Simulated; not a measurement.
The gradient vanishes at this geometry of [C2H7Si]+ (point group C1).

```xyz
10

C     -1.5994     0.1872     0.2114
Si    -0.0254    -0.6202    -0.1869
C      1.5793     0.2151    -0.0815
H     -1.7451     1.0382    -0.4687
H     -2.4555    -0.4834     0.1383
H     -1.5495     0.6199     1.2187
H     -0.0241    -2.0281    -0.6271
H      2.0897     0.1432    -1.0512
H      2.2206    -0.3313     0.6240
H      1.5093     1.2594     0.2230
```
Charge +1, spin multiplicity 1.

Problem. Is this stationary point a minimum or a saddle point for r2SCAN/def2-TZVP, unrestricted? Give the evidence from the Hessian.

Solution. First-order saddle, 70i cm⁻¹. Modes (cm⁻¹): 70i, 68, 218, 404, 603, 627 (the lowest ones). The lowest imaginary mode moves mainly H4, H6, H5. Stepping along it and relaxing lowers the energy by 0.17 kcal/mol: the bonds are kept (that point against this one: another conformation, C–Si–C–H torsions 1/2/120/121/125/126° against 1/54/61/121/124/177°), and the point group is then C2 (minimum). At this point <S²> = 0.00.
